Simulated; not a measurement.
Reactions of C5H12S, SMILES `CCCCSC`.

Program: an electronic-structure code. Geometries: PBE0-D4/def2-TZVP. ΔE: electronic, gas phase. CBS: MP2 limit from def2 TZ/QZ plus the TZ coupled-cluster correction, frozen cores. This one scheme is used for every species. Functionals use def2-TZVPP. B3LYP here is the variant with VWN-RPA as its local correlation; programs differ in this. For Br, Ga, Se outer-core shells are correlated without core-valence functions, which leaves a few kJ/mol of doubt a bond. Scalar relativity is left out up to krypton. Each species was taken in one conformer, which may not be the lowest.

```json
{"reaction": "`CCCCSC` + `CNB(F)S` → `CN(C)B(F)S` + `CCCSC`", "ωB97M-V (kcal/mol)": "5.3", "B3LYP-D4 (kcal/mol)": "4.6", "MP2/CBS(def2) (kcal/mol)": "5.2"}
{"reaction": "`CCCCSC` + `C=CSC` → `C=CSCC` + `CCCSC`", "ωB97M-V (kcal/mol)": "-1.7", "B3LYP-D4 (kcal/mol)": "-2.1", "MP2/CBS(def2) (kcal/mol)": "-2.5"}
{"reaction": "`CCCCSC` + `[OH][GaH2]` → `CC[O][GaH2]` + `CCSC`", "ωB97M-V (kcal/mol)": "12.1", "B3LYP-D4 (kcal/mol)": "10.3", "MP2/CBS(def2) (kcal/mol)": "14.4"}
{"reaction": "`CCCCSC` + NH₃ → `CCCCN` + CH₃SH", "ωB97M-V (kcal/mol)": "8.5", "B3LYP-D4 (kcal/mol)": "8.6", "MP2/CBS(def2) (kcal/mol)": "11.2"}
{"reaction": "`CCCCSC` + `CC#CC` → `CC#CCCCC` + `CSC`", "ωB97M-V (kcal/mol)": "0.8", "B3LYP-D4 (kcal/mol)": "0.9", "MP2/CBS(def2) (kcal/mol)": "0.7"}
{"reaction": "`CCCCSC` + `[AlH2][SH]` → `CCC[S][AlH2]` + `CSC`", "ωB97M-V (kcal/mol)": "4.2", "B3LYP-D4 (kcal/mol)": "3.3", "MP2/CBS(def2) (kcal/mol)": "3.8"}
{"reaction": "`CCCCSC` + `NBCBr` → `CNBCBr` + `CCCCS`", "ωB97M-V (kcal/mol)": "9.3", "B3LYP-D4 (kcal/mol)": "8.6", "MP2/CBS(def2) (kcal/mol)": "10.2"}
{"reaction": "`CCCCSC` + `OB(O)O[SiH3]` → `COB(O)O[SiH3]` + `CCCCS`", "ωB97M-V (kcal/mol)": "14.7", "B3LYP-D4 (kcal/mol)": "14.0", "MP2/CBS(def2) (kcal/mol)": "17.1"}
{"reaction": "`CCCCSC` + H₂Se → `CSC[SeH]` + `CCC`", "ωB97M-V (kcal/mol)": "1.7", "B3LYP-D4 (kcal/mol)": "0.4", "MP2/CBS(def2) (kcal/mol)": "0.3"}
{"reaction": "`CCCCSC` + NH₃ → `CSCN` + `CCC`", "ωB97M-V (kcal/mol)": "6.6", "B3LYP-D4 (kcal/mol)": "5.5", "MP2/CBS(def2) (kcal/mol)": "8.7"}
```

Question: Give the CCSD(T)/CBS values in the same order. (Estimate.)

Answer: the program gave: 5.3, -2.0, 12.8, 9.5, 0.7, 4.1, 8.9, 15.1, 1.2, 7.7 kcal/mol.

Largest T1 diagnostic: 0.015, for `[OH][GaH2]`.

Wall times of runs on species here (3 to 19 atoms): PBE0-D4/def2-TZVPP single point (26 runs), 0.35 to 6.5 s each on 2 to 4 threads, plus one NVIDIA H100 GPU for 5 of the runs; B97M-V/def2-TZVPP single point (18 runs), 0.9 to 15 s each on 2 to 4 threads, plus one NVIDIA H100 GPU for 2 of the runs; PBE0-D4/def2-TZVP relaxation (26 runs), 2.4 to 62 s each on 2 to 4 threads, plus one NVIDIA H100 GPU for 5 of the runs; PBE0-D4/def2-TZVP vibrational analysis (16 runs), 4.5 s to 4.7 min each on 2 to 4 threads. They ran on various AMD EPYC, Arm Neoverse and Intel Xeon processors (where recorded). Some hosts and some GPUs were shared with other jobs. The program was a development build.
